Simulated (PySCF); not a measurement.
Cost against size for one kind of job: GIAO PBE0/pcSseg-1 NMR shielding, non-relativistic, gas phase in PySCF; work: shieldings, ring-centre shieldings, charges and field gradients. Hardware: one thread, Arm Neoverse V2 (aarch64), no GPU, shared host. Times come from a shared host and carry two figures at best.

```csv
species (SMILES),atoms,electrons,basis functions,SCF cycles,wall time
O=[P@@H]1CCC=C1F,13,62,156,15,14 s
N#Cc1ccn([SiH3])n1,13,64,168,15,?
C=N[C@@H]1[C@@H]2C=CC[C@@H]21,17,58,181,14,?
[H]/N=C/[C@]12C[C@@H]3[C@H](C1)[C@@H]32,17,58,181,14,23 s
CC[C@@H]1[C@H](C)[P@H+]1C,21,64,196,12,24 s
COc1pccc(Br)p1,14,108,216,14,48 s
C1C[PH+](C2CC2)CCP1,24,86,242,12,44 s
```

Problem. Estimate the withheld figures.

Solution. `N#Cc1ccn([SiH3])n1`: 17 s; `C=N[C@@H]1[C@@H]2C=CC[C@@H]21`: 26 s.
